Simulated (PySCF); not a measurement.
C3H5FO. Atoms are numbered in the order given.

```xyz
10

C     -0.5295    -1.8042     0.0000
C     -0.0399    -0.5611     0.0000
F      1.2806    -0.3261     0.0000
O     -0.7728     0.5548     0.0000
C     -0.1039     1.8101     0.0000
H     -1.6078    -1.9552     0.0000
H      0.1556    -2.6500     0.0000
H     -0.8971     2.5671     0.0000
H      0.5233     1.9333     0.8972
H      0.5233     1.9333    -0.8972
```
Charge 0, spin multiplicity 1.

Geometry: r2SCAN-D4/def2-SVP. The geometry has at least one imaginary mode, so it is a saddle point at that level. One conformer was computed; it need not be the lowest.

All values below come from r2SCAN-D4/def2-SVP (PySCF 2.14.0).

Frequencies are harmonic and unscaled.

Computed vibrational spectrum:
| mode | ν (cm⁻¹) | IR (km/mol) | moving atoms (share of kinetic energy) |
|---|---|---|---|
| 1 | 64i | 3.8 | O 36 %, C 32 %, H 27 % |
| 2 | 182 | 0.8 | H 90 % |
| 3 | 291 | 4.9 | C 40 %, F 28 %, H 26 % |
| 4 | 437 | 7.0 | H 33 %, C 31 %, F 27 %, O 8 % |
| 5 | 612 | 0.4 | C 36 %, O 28 %, F 23 %, H 12 % |
| 6 | 628 | 0.4 | C 66 %, H 25 % |
| 7 | 695 | 5.1 | H 83 %, C 12 % |
| 8 | 732 | 83.5 | H 70 %, C 30 % |
| 9 | 862 | 3.5 | C 39 %, O 26 %, H 21 %, F 14 % |
| 10 | 928 | 34.8 | H 43 %, F 29 %, C 28 % |
| 11 | 1133 | 141.5 | O 47 %, C 39 %, H 13 % |
| 12 | 1163 | 0.3 | H 78 %, C 18 % |
| 13 | 1196 | 15.0 | H 67 %, C 25 % |
| 14 | 1315 | 247.4 | C 58 %, H 23 %, O 14 % |
| 15 | 1375 | 44.9 | H 79 %, C 16 % |
| 16 | 1464 | 8.1 | H 97 % |
| 17 | 1475 | 21.5 | H 78 %, C 16 % |
| 18 | 1478 | 27.2 | H 96 % |
| 19 | 1762 | 435.3 | C 92 % |
| 20 | 3033 | 56.3 | H 97 % |
| 21 | 3127 | 25.1 | H 90 %, C 10 % |
| 22 | 3183 | 10.0 | H 90 %, C 10 % |
| 23 | 3201 | 6.4 | H 95 % |
| 24 | 3320 | 0.3 | H 89 %, C 11 % |
